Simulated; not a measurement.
Values are calculated unless marked as measured or tabulated.
Hs4+, 104 electrons, occupied as [Rn] 5f14 6d4.

Level of theory: scalar-relativistic Kohn-Sham, PBE, spin-polarised, spherical densities, finite nucleus; open shells are filled with parallel spins first (spin-orbit coupling, left out, can overturn this in heavy ions); Fermi nuclear charge, rms radius 5.97 fm (estimated from 0.836 A^(1/3) + 0.57 fm) (a radial shooting solver on a logarithmic mesh with Libxc functionals).

Energy parts (hartree):
| part | energy |
|---|---|
| total | -42521.7470 |
| kinetic | 54611.2866 |
| electron-nucleus | -111667.4593 |
| Hartree | 15169.5307 |
| exchange-correlation | -635.1050 |

Orbitals (lengths in bohr, moments of r in powers of bohr):
orbital  occ.  eigenvalue (hartree)       <r^4>      <r^2>
1s down     1             -6400.562   7.843e-08  0.0001598
1s up       1             -6400.561   7.843e-08  0.0001598
2s up       1             -1281.091   9.793e-06   0.002334
2s down     1             -1281.086   9.793e-06   0.002334
2p up       3             -987.5034  0.00001107   0.002340
2p down     3             -987.4989  0.00001107   0.002340
3s up       1             -340.7742   0.0003466    0.01511
3s down     1             -340.7726   0.0003466    0.01511
3p up       3             -261.9797   0.0004873    0.01764
3p down     3             -261.9780   0.0004873    0.01764
3d up       5             -210.2917   0.0003890    0.01498
3d down     5             -210.2884   0.0003890    0.01498
4s up       1             -96.23046    0.006529    0.06771
4s down     1             -96.22656    0.006529    0.06771
4p up       3             -70.68864     0.01018    0.08396
4p down     3             -70.68520     0.01018    0.08395
4d up       5             -50.99785     0.01240    0.09054
4d down     5             -50.99369     0.01240    0.09053
4f up       7             -32.15527     0.01162    0.08286
4f down     7             -32.15131     0.01162    0.08286
5s up       1             -25.02945     0.09794     0.2656
5s down     1             -25.01982     0.09797     0.2657
5p up       3             -16.63383      0.1747     0.3519
5p down     3             -16.62565      0.1747     0.3520
5d up       5              -9.60645      0.3120     0.4596
5d down     5              -9.59852      0.3106     0.4590
6s up       1              -5.43794       1.932      1.171
6s down     1              -5.39343       1.878      1.155
6p up       3              -3.32131       4.814      1.827
6p down     3              -3.23566       4.664      1.796
5f up       7              -3.16592      0.9956     0.7532
5f down     7              -3.14548      0.9513     0.7403
6d up       4              -1.67288       18.26      3.464
6d down     0              -1.55795       18.77      3.491

The highest occupied level is 6d up at -45.521 eV. The density falls to 0.001 e/bohr^3 at r = 3.40 bohr. The spin density at the nucleus is -164.8 e/bohr^3 (1s -0.7, 2s -9.8, 3s 3.5, 4s 6.0, 5s 1.2, 6s -165.0). The electron density at the nucleus is 2.821e+07 e/bohr^3 (large components only).

Run time: the calculation behind this needed 0.38 s of wall time on one thread (processor not recorded).
